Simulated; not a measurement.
Values are calculated unless marked as measured or tabulated.
Nd, configuration [Xe] 4f4 6s2. Level of theory: Dirac Kohn-Sham, RPBE, spin-unpolarised, spherical densities, point nucleus; open shells fill j = l - 1/2 first (a radial shooting solver on a logarithmic mesh with Libxc functionals).

Spin-orbit splittings of the eigenvalues, e(l+1/2) - e(l-1/2), with zeta = 2 splitting/(2l+1) and mean radii in bohr:

shell,occ.,splitting (eV),zeta (eV),<r> j=l-1/2,<r> j=l+1/2
2p,6,520.0,346.7,0.08422,0.09063
3p,6,103.8,69.22,0.2556,0.2680
3d,10,22.44,8.977,0.2394,0.2433
4p,6,22.48,14.99,0.6238,0.6520
4d,10,3.971,1.588,0.7014,0.7115
4f,4,0.3998,0.1142,1.123,1.150
5p,6,3.008,2.005,1.666,1.758

Cost: the calculation behind this took 0.16 s of wall time on one thread (processor not recorded).
